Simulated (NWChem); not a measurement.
```json
[
 {"": "A", "SMILES": "[SiH]I", "formula": "SiHI, singlet", "geometry optimised at": "PBE0-D3(BJ)/def2-TZVP"},
 {"": "B", "SMILES": "[Br][Sn][Br]", "formula": "SnBr2, singlet", "geometry optimised at": "PBE0/def2-SVP"},
 {"": "C", "SMILES": "F[SiH2][SiH2]F", "formula": "Si2H4F2", "geometry optimised at": "PBE-D3(BJ)/def2-SVP"},
 {"": "D", "SMILES": "[NH]=[Nb]([F])([F])[F]", "formula": "NbNHF3", "geometry optimised at": "PBE0/def2-SVP"}
]
```

Problem. Rank by dipole moment, lowest first, as NWChem gives it at B3LYP/def2-SVP; def2 core potentials past Kr. Flexible species stand in one conformer each, which need not be the lowest.

Solution. A (0.86 D), D (1.25 D), C (2.00 D), B (3.01 D)
